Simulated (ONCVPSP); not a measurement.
## astatine (At): ONCV pseudisation with PBE, scalar-relativistic reference atom.

The input file (ONCVPSP 4.0.1):

```
# ATOM AND REFERENCE CONFIGURATION
# atsym  z   nc   nv     iexc    psfile
  At 85.00   12    3        4      upf
#
#   n    l    f
    1    0    2.00
    2    0    2.00
    2    1    6.00
    3    0    2.00
    3    1    6.00
    3    2   10.00
    4    0    2.00
    4    1    6.00
    4    2   10.00
    4    3   14.00
    5    0    2.00
    5    1    6.00
    5    2   10.00
    6    0    2.00
    6    1    5.00
#
# PSEUDOPOTENTIAL AND OPTIMIZATION
# lmax
    2
#
#   l,   rc,      ep,       ncon, nbas, qcut
    0    1.35    0.00    4    8    4.60
    1    2.30    0.00    4    9    3.60
    2    1.45    0.00    3    8   11.20
#
# LOCAL POTENTIAL
# lloc, lpopt,  rc(5),   dvloc0
    4    4    1.25    1.00
#
# VANDERBILT-KLEINMAN-BYLANDER PROJECTORs
# l, nproj, debl
    0    2    3.80
    1    2    0.80
    2    1    2.00
#
# MODEL CORE CHARGE
# icmod, fcfact, rcfact
    1    0.30    0.00
#
# LOG DERIVATIVE ANALYSIS
# epsh1, epsh2, depsh
   -3.00    5.00    0.02
#
# OUTPUT GRID
# rlmax, drl
    6.00    0.01
#
# TEST CONFIGURATIONS
# ncnf
    4
# nvcnf
#   n    l    f
    3
    5    2   10.00
    6    0    2.00
    6    1    4.00
#
    3
    5    2   10.00
    6    0    2.00
    6    1    3.00
#
    3
    5    2   10.00
    6    0    2.00
    6    1    2.00
#
    3
    5    2    9.00
    6    0    2.00
    6    1    6.00
#
```

Command:

```bash
oncvpsp.x < At.dat > At.out
```

Output (shortened: citation, most of the input echo, consistency checks and plot data are left out):

```
ONCVPSP  (Optimized Norm-Conservinng Vanderbilt PSeudopotential)
scalar-relativistic version 4.0.1

#   n    l    f        energy (Ha)
    1    0    2.00    -3.5259078E+03
    2    0    2.00    -6.3919968E+02
    2    1    6.00    -5.4342919E+02
    3    0    2.00    -1.5595694E+02
    3    1    6.00    -1.2879705E+02
    3    2   10.00    -1.0241923E+02
    4    0    2.00    -3.6733021E+01
    4    1    6.00    -2.7841904E+01
    4    2   10.00    -1.7958940E+01
    4    3   14.00    -7.1474261E+00
    5    0    2.00    -6.8546712E+00
    5    1    6.00    -4.2933708E+00
    5    2   10.00    -1.4561450E+00
    6    0    2.00    -7.1198927E-01
    6    1    5.00    -2.4501323E-01

Reference configufation results
  iterations    24
  all-electron total energy (Ha)   -2.28679255D+04

Begin loop to  construct optimized pseudo wave functions
and semi-local pseudopoentials for all angular momenta

   Wellstate for l =  0  n =  8
     eigenvalue =   3.0880
     asymptotic potential =   3.5880
     half-point radius =  3.1250

Calculating optimized projector #   1

 for l=   0

    Fraction of norm inside rc  0.148509
    Optimizing pswf for qcut=   4.61 a_B^-1,  ecut=  10.62 Ha

optimize: ERROR ps0norm > uunorm, code will stop
```

The run stopped because the continuity conditions at rc already need more norm inside rc than the all-electron wave has, so norm conservation cannot be met.

The run took about 0.32 s on one core of a shared server CPU.
